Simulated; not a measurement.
Problem. Charge is removed step by step from the 6s up level of the neodymium ion Nd+, starting from [Xe] 4f4 6s(up 1, down 0). Code: a radial shooting solver on a logarithmic mesh with Libxc functionals. Model: scalar-relativistic Kohn-Sham, PBE, spin-polarised, spherical densities, point nucleus; open shells are filled with parallel spins first (spin-orbit coupling, left out, can overturn this in heavy ions). At the starting occupation the eigenvalue is -8.562 eV. Estimate the energy to remove one whole electron from this level, the eigenvalue at the end, and how far E(n) bends from a straight line.

Solution. Delta-SCF 11.050 eV; final eigenvalue -13.553 eV; the deviation from the straight line is -0.634 eV at 0.5 electron removed, the largest on the grid computed. Slater's transition state (half an electron removed) gives 11.027 eV. Integrating minus the eigenvalue over the occupation (Janak's theorem) gives 11.052 eV. In this scalar-relativistic scheme the density is built from large components alone, so the theorem holds only approximately. The mean slope of the eigenvalue, de/dn, is 4.99 eV per electron. Ionisation energy of Nd+ in the NIST Atomic Spectra Database: 10.78 eV (semi-empirical).

Run times: 9 timed runs behind this needed 0.25 to 0.27 s of wall time each (median 0.26 s), on one thread (processor not recorded).
